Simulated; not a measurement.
A set of 12 reactions (group exchange), with CCSD(T)/CBS values in kJ/mol:

```
                                                                          reaction      ΔE
                                     `CSBO[SiH3]` + `OCO` → `BO[SiH3]` + `CSC(O)O`   115.7
                       `O[SiH2]C[Si](O)(O)O` + `CF` → `O[Si](O)(O)CF` + `C[SiH2]O`    44.4
                       `N#CC(C#N)=C(C#N)C#N` + `CBr` → `N#CCBr` + `N#CC=C(C#N)C#N`   -23.5
                    `OC[SiH](O)[SiH3]` + `CCCCCCC` → `CCCCCCCCO` + `O[SiH2][SiH3]`    18.3
`OC(S)(S)[SeH]` + `[OH][Hf]([F])([F])[F]` → `[F][Hf]([F])([F])[SeH]` + `OC(O)(S)S`    38.5
                                 `O[SiH2][TeH]` + `OCF` → `OC(F)[TeH]` + `O[SiH3]`   110.6
           `C[SiH]([SiH3])[S][AlH2]` + `CCCF` → `C[SiH](F)[SiH3]` + `CCC[S][AlH2]`   -83.8
      `[SiH3]CCSS` + `[CH3][AlH][O][SiH3]` → `[CH3][Al]([SiH3])[O][SiH3]` + `CCSS`   -17.4
               `C#C[SiH2]C=O` + `O[SiH2][SiH3]` → `O=C[SiH2][SiH2][SiH3]` + `C#CO`   201.6
            `[F][Hf]([F])([SH])[Cl]` + `CCCBr` → `[F][Hf]([F])([Cl])[Br]` + `CCCS`   -65.9
                       `C[SiH](F)C=N` + `CC(O)(F)F` → `C[SiH](F)F` + `CC(O)(F)C=N`  -172.9
                                   `O[SiH2]C[TeH]` + `CF` → `FC[TeH]` + `C[SiH2]O`    16.4
```

Program: an electronic-structure code. Geometries: PBE0-D4/def2-TZVP. ΔE: electronic, gas phase. CBS: MP2 limit from def2 TZ/QZ plus the TZ coupled-cluster correction, frozen cores. This one scheme is used for every species. Functionals use def2-TZVPP. B3LYP here is the variant with VWN-RPA as its local correlation; programs differ in this. def2 core potentials past Kr. For Br, Hf, Se, Te outer-core shells are correlated without core-valence functions, which leaves a few kJ/mol of doubt a bond. Scalar relativity is left out up to krypton. Each species was taken in one conformer, which may not be the lowest. Close contacts that the SMILES don't draw, and that count in the energies: H···Al 1.96 Å in `C[SiH]([SiH3])[S][AlH2]`.

Task: Give the mean, mean absolute and largest difference (level minus CCSD(T)/CBS, kJ/mol) for: PBE-D4, PBE0-D4, ωB97X-V, B2PLYP, PBE, r2SCAN, B3LYP, HF/def2-TZVPP, MP2/def2-TZVPP, SCS-MP2/def2-TZVPP, CCSD/def2-TZVPP, HF/def2-QZVPP, MP2/def2-QZVPP, HF/CBS(def2). (An estimate is asked.)

Result: The calculation gave: 
| level | mean | mean absolute | largest |
| --- | --- | --- | --- |
| PBE-D4 | -1.1 | 11.8 | -43.1 |
| PBE0-D4 | -1.0 | 9.4 | -35.6 |
| ωB97X-V | -2.2 | 5.4 | -17.5 |
| B2PLYP | -1.3 | 3.4 | -8.1 |
| PBE | -2.9 | 12.8 | -38.1 |
| r2SCAN | -1.1 | 7.8 | -16.9 |
| B3LYP | -3.6 | 6.8 | -14.4 |
| HF/def2-TZVPP | -5.0 | 10.6 | -26.0 |
| MP2/def2-TZVPP | 3.0 | 4.3 | 10.1 |
| SCS-MP2/def2-TZVPP | 1.5 | 3.6 | 12.4 |
| CCSD/def2-TZVPP | -1.4 | 2.2 | -7.9 |
| HF/def2-QZVPP | -5.2 | 10.9 | -25.8 |
| MP2/def2-QZVPP | 3.2 | 5.2 | 12.0 |
| HF/CBS(def2) | -5.3 | 10.9 | -25.7 |

The largest T1 diagnostic in the set is 0.016, for `[OH][Hf]([F])([F])[F]` (customary mark 0.02).

CCSD(T)/CBS is a level of theory with its own doubt, and the functionals carry their triple-zeta basis error, so these figures describe this set and don't rank the functionals.

Wall times of runs on species here (5 to 27 atoms): PBE-D4/def2-TZVPP single point (45 runs), 0.5 to 14 s each on 2 to 5 threads, plus one NVIDIA H100 GPU for 4 of the runs; PBE0-D4/def2-TZVPP single point (45 runs), 0.45 to 20 s each on 2 to 5 threads, plus one NVIDIA H100 GPU for 4 of the runs; CCSD(T)/def2-QZVPP single point (4 runs), 3.1 to 33 s each on 2 to 4 threads, plus one NVIDIA H100 GPU for 2 of the runs; MP2/def2-QZVPP single point (41 runs), 4.2 to 85 s each on 2 to 5 threads, plus one NVIDIA H100 GPU for 4 of the runs; CCSD(T)/def2-TZVPP single point (45 runs), 1.5 s to 17 min each on 2 to 5 threads, plus one NVIDIA H100 GPU for 7 of the runs; PBE0-D4/def2-TZVP vibrational analysis (29 runs), 7.5 s to 8.5 min each on 2 to 4 threads, plus one NVIDIA H100 GPU for 2 of the runs. They ran on various AMD EPYC, Arm Neoverse and Intel Xeon processors (where recorded). Some hosts and some GPUs were shared, so the times are rough. The program was a development build.
